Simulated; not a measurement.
Reaction (redistribution): `C[Si](Cl)(Cl)I` + `[Cl][SbH2]` → `C[Si](Cl)(Cl)Cl` + `[SbH2][I]`

Gas-phase electronic energies from the program, PBE0-D4/def2-TZVP geometries. CCSD(T)/CBS adds triple-zeta CCSD(T) − MP2 to the extrapolated MP2 energy (def2 sets, frozen cores). DFT in def2-TZVPP. def2 core potentials past Kr. For I, Sb outer-core shells are correlated without core-valence functions, which leaves a few kJ/mol of doubt a bond.

`C[Si](Cl)(Cl)I`:

```xyz
8

C    -0.517   -0.839   -0.414
Si    0.347    0.595    0.363
Cl   -1.016    1.892    1.157
Cl    1.561   -0.050    1.873
I     1.696    1.782   -1.273
H    -1.115   -1.357    0.338
H     0.215   -1.533   -0.830
H    -1.172   -0.490   -1.214
```

`[Cl][SbH2]`:

```xyz
4

Cl    0.397   -1.551   -1.075
Sb   -0.364    0.577   -0.410
H     1.063    0.963    0.454
H    -1.095    0.011    1.031
```

`C[Si](Cl)(Cl)Cl`:

Z-matrix (Å, degrees):
```
C
Si 1 1.841
H 1 1.092 2 110.0
H 1 1.092 2 110.0 3 120.0
H 1 1.092 2 110.0 3 -120.0
Cl 2 2.039 1 110.7 3 180.0
Cl 2 2.039 1 110.7 3 -60.0
Cl 2 2.039 1 110.6 3 60.0
```

`[SbH2][I]`:

Cartesian coordinates in Å:
```
Sb 0.044 -0.858 0.085
I -0.454 0.888 -1.946
H 1.390 0.020 0.670
H -0.980 -0.049 1.191
```

(1) Is it downhill or uphill in electronic energy at CCSD(T)/CBS, and by how much? (An estimate is asked.)

(2) What do these levels give: LDA (SPW92), PBE-D4, ωB97X-V, r2SCAN0, CAM-B3LYP, LC-ωPBE, HF/def2-SVP, MP2/def2-SVP, CCSD(T)/def2-SVP, HF/def2-TZVPP, HF/CBS(def2), CCSD/CBS(def2)? (Best estimate.)

Largest T1 diagnostic among the species: 0.013.

## Answers

(1) The program gave: Downhill: ΔE = -45.8 kJ/mol.

(2) The calculation gave: LDA (SPW92) -47.2, PBE-D4 -43.2, ωB97X-V -45.7, r2SCAN0 -50.3, CAM-B3LYP -49.1, LC-ωPBE -47.1, HF/def2-SVP -61.5, MP2/def2-SVP -60.3, CCSD(T)/def2-SVP -59.4, HF/def2-TZVPP -53.4, HF/CBS(def2) -52.5, CCSD/CBS(def2) -46.8 kJ/mol.

Leaving LDA and LC-ωPBE aside and taking each functional with its dispersion term where it has one, the values, not all of them listed here, spread over 7.7 kJ/mol, from r2SCAN0-D4 to revPBE-D4. At CCSD(T), def2-SVP lies −13.5 kJ/mol from the extrapolated value and def2-TZVPP −1.0 kJ/mol. In def2-TZVPP, CCSD(T) changes the Hartree–Fock value by +6.6 kJ/mol (the triples alone add +0.9 kJ/mol) and MP2 changes it by +7.0 kJ/mol.

Wall times of runs on species here (4 to 8 atoms): revPBE-D4/def2-TZVPP single point (4 runs), 0.8 to 1.7 s each; PBE-D4/def2-TZVPP single point (4 runs), 0.95 to 2 s each; PBE0-D4/def2-TZVPP single point (4 runs), 1.1 to 3.7 s each; r2SCAN0-D4/def2-TZVPP single point (4 runs), 2 to 4.7 s each; PBE0-D4/def2-TZVP relaxation (4 runs), 7 to 20 s each; PBE0-D4/def2-TZVP vibrational analysis (4 runs), 16 to 96 s each. They ran on 2 to 4 threads of Arm Neoverse V1 or Intel Xeon Platinum 8581C (where recorded). Some hosts were shared with other jobs. The program was a development build.
